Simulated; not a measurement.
Input (B3LYP-D3(BJ)/def2-TZVP):

Input:
```yaml
crystal:
  periodic: [false, false, false]
  atoms:
    - {symbol: B, position_ang: [-0.20735371, 0.43173316, 0.03310848]}
    - {symbol: Cl, position_ang: [1.35993455, -0.11677943, 0.00232852]}
    - {symbol: H, position_ang: [-1.12343083, -0.29133800, -0.05046268]}
basis:
  gaussian:
    orbitals: def2-TZVP
hamiltonian:
  xc: b3lyp
  dispersion: d3bj
magnetization: {spin_polarized: true, initial_magnetization: 1}
relax: {f_tol: 0.002, max_steps: 150}
```

End of the output:

```
the calculation of the forces begins
reference -13214.82774970 eV, -485.6359624697 hartree; 12, 11 occupied and 62, 63 virtual orbitals, 476 factors
relax step   5: F+E_penalty+E_count = -13214.89543221 eV  Δ(F+E_penalty+E_count) = -2.875e-5 eV  max|allowed force component| = 1.937e-3 eV/Å  Δτ_max = 0.0017 Å  (26 SCF iters, accepted)
integrals: 0.01 GiB planned
476 factors; their error is unknown
mean field: 0.19 GiB planned
mean field evaluation 64: about -13214.8275 eV, gradient 1.3e-5 eV
mean field -13214.82754909 eV, -485.6359550972 hartree, gradient 2.2e-5 eV, S^2 0.752198; 1 other end points of the search recorded, 0 dependent functions left out
the calculation of the forces begins
reference -13214.82774970 eV, -485.6359624697 hartree; 12, 11 occupied and 62, 63 virtual orbitals, 476 factors
Total energy: -13214.89563282 eV, -485.6384571282 hartree
Atom 0 at    -0.219012     0.431367     0.032905 Å, force     0.001937     0.000694     0.000095 eV/Å
Atom 1 at     1.407855    -0.116421     0.003054 Å, force    -0.001443     0.000193    -0.000002 eV/Å
Atom 2 at    -1.159693    -0.291330    -0.050985 Å, force    -0.000494    -0.000887    -0.000093 eV/Å
Dipole moment:    -0.027139    -0.099581    -0.010082 e Å
```
